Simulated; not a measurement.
Bi43+, configuration [Ar] 3d10 4s2 4p5.5 4d4 5d0.5 (fractional occupations, a model configuration).

Calculated with a radial shooting solver on a logarithmic mesh with Libxc functionals: Dirac Kohn-Sham, RPBE, spin-unpolarised, spherical densities, finite nucleus; open shells fill j = l - 1/2 first; Fermi nuclear charge, rms radius 5.5211 fm.

Energy parts (eV):
| part | energy |
|---|---|
| total | -553834.62 |
| kinetic | 652661.20 |
| electron-nucleus | -1319182.25 |
| Hartree | 121297.17 |
| exchange-correlation | -8610.74 |

Orbitals (lengths in bohr, moments of r in powers of bohr; r(90%) holds 90 % of the orbital's charge):
orbital  occ.  eigenvalue (eV)  <1/r>  r(90%)
1s1/2       2        -92488.68  103.2  0.0290
2s1/2       2        -18273.97  25.58   0.103
2p1/2       2        -17644.92  25.54  0.0902
2p3/2       4        -15324.66  20.25   0.102
3s1/2       2        -5900.308  9.483   0.249
3p1/2       2        -5620.261  9.392   0.241
3p3/2       4        -5088.026  8.014   0.262
3d3/2       4        -4635.216  7.896   0.236
3d5/2       6        -4521.723  7.593   0.242
4s1/2       2        -2654.775  4.454   0.489
4p1/2       2        -2531.801  4.376   0.489
4p3/2     3.5        -2364.253  3.911   0.521
4d3/2       4        -2169.484  3.788   0.515
4d5/2       0        -2134.224  3.686   0.524
5d3/2     0.5        -1275.436  2.197   0.894
5d5/2       0        -1260.259  2.152   0.905

The highest occupied level is 5d3/2 at -1275.4 eV. The configuration is held as typed, so some empty levels lie below it. Summed over all electrons, <r^2> = 2.446 bohr^2, which gives a Langevin (diamagnetic) susceptibility term of -1.94 x 10^-6 cm^3/mol. The electron density at the nucleus is 2.974e+06 e/bohr^3.

Run time: the calculation behind this took 0.15 s (wall time) on one thread (processor not recorded).
